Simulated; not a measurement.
Results of a calculation; reference values are marked as such.
Excited configurations of Np30+: one electron is placed in a higher orbital outside [Kr] 4d10 4f14 5s2. The ground configuration is [Kr] 4d10 4f14 5s2 5p1. Code: a radial shooting solver on a logarithmic mesh with Libxc functionals. Model: scalar-relativistic Kohn-Sham, BLYP, spin-polarised, spherical densities, point nucleus; open shells are filled with parallel spins first (spin-orbit coupling, left out, can overturn this in heavy ions). Excitation = E - E(ground); binding = E(ion) - E, where the ion is the core of charge +31; n* = 31/sqrt(2 binding) in atomic units. These energies are relativistic, and a one-electron ion of charge +31 with no core already has n* below n in this formula (scalar-relativistic equation, point nucleus: 5d 4.994, 5f 4.997, 6s 5.977, 6p 5.986, 6d 5.993, 6f 5.996, 7s 6.977, 7p 6.986, 7d 6.992, 7f 6.995).

outer orbital  excitation (eV)  binding (eV)     n*  eigenvalue (eV)  <r> (bohr)
5d                      136.60        818.35  3.997          -803.26      0.7015
5f                      276.72        678.23  4.391          -663.77      0.7492
6s                      308.92        646.03  4.499          -636.12      0.9950
6p                      369.78        585.17  4.727          -576.21       1.069
6d                      436.99        517.96  5.024          -509.78       1.148
6f                      506.59        448.36  5.400          -440.65       1.232
7s                      522.51        432.44  5.499          -426.18       1.478
7p                      556.57        398.38  5.729          -392.58       1.574
7d                      595.04        359.90  6.027          -354.44       1.683
7f                      635.27        319.67  6.395          -314.42       1.802

The Delta-SCF ionisation energy is 954.95 eV (NIST Atomic Spectra Database: 1020 eV, theoretical). Self-interaction in the functional shifts the binding energies and quantum defects, so they are the method's values and not measured ones. Open shells are spherical and high-spin; term and fine-structure splittings are not resolved. Spin-orbit splitting is averaged out at the scalar-relativistic level.

Timing: 12 timed runs behind this took 0.25 to 0.34 s of wall time each (median 0.31 s), on one thread (processor not recorded).
